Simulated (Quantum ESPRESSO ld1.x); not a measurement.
Task: Species: Md2.2+. Configuration: [Rn] 5f12.8 (fractional occupations, a model configuration). All-electron calculation, Dirac Kohn-Sham, PW91, spin-unpolarised, spherical densities, point nucleus; open shells are shared between the two j in proportion to 2j + 1. Program: ld1.x of Quantum ESPRESSO 7.5. Some entries of the table are withheld. Estimate them.

| orbital | occ. | eigenvalue (hartree) | <r^2> (bohr^2) | <r> (bohr) |
|---|---|---|---|---|
| 1s1/2 | 2 | -5375.31 | 0.0001977 | 0.01177 |
| 2s1/2 | 2 | -1041.83 | 0.002867 | 0.04852 |
| 2p1/2 | 2 | -1006.83 | 0.001932 | 0.03875 |
| 2p3/2 | 4 | -780.028 | 0.003089 | 0.05031 |
| 3s1/2 | 2 | -270.898 | 0.01867 | 0.1271 |
| 3p1/2 | 2 | -255.131 | 0.01662 | 0.1188 |
| 3p3/2 | 4 | -201.594 | 0.02264 | 0.1394 |
| 3d3/2 | 4 | -177.865 | 0.01678 | 0.1196 |
| 3d5/2 | 6 | -167.686 | 0.01835 | 0.1255 |
| 4s1/2 | 2 | (1) | 0.08501 | 0.2741 |
| 4p1/2 | 2 | -65.7430 | 0.08389 | (2) |
| 4p3/2 | 4 | -51.1433 | 0.1094 | (3) |
| 4d3/2 | 4 | -39.9878 | 0.1063 | 0.3037 |
| 4d5/2 | 6 | -37.4178 | 0.1139 | 0.3148 |
| 4f5/2 | 6 | -22.7160 | 0.1025 | 0.2971 |
| 4f7/2 | 8 | -21.9979 | 0.1060 | 0.3024 |
| 5s1/2 | 2 | -17.3023 | 0.3457 | 0.5558 |
| 5p1/2 | 2 | -14.2998 | 0.3682 | 0.5723 |
| 5p3/2 | 4 | -10.4851 | 0.4813 | 0.6546 |
| 5d3/2 | 4 | -6.17187 | 0.5793 | 0.7140 |
| 5d5/2 | 6 | -5.61139 | 0.6257 | 0.7420 |
| 6s1/2 | 2 | -2.92274 | 1.685 | 1.227 |
| 6p1/2 | 2 | -2.03068 | 2.103 | 1.366 |
| 6p3/2 | 4 | -1.44748 | 3.046 | 1.643 |
| 5f5/2 | 5.48571 | -0.89345 | 1.357 | 1.051 |
| 5f7/2 | 7.31429 | -0.81351 | 1.470 | 1.091 |

Result: 
(1) 4s1/2 eigenvalue (hartree): -73.0090
(2) 4p1/2 <r> (bohr): 0.2711
(3) 4p3/2 <r> (bohr): 0.3103

The run behind this took 2 s (wall time) on one thread (processor not recorded).
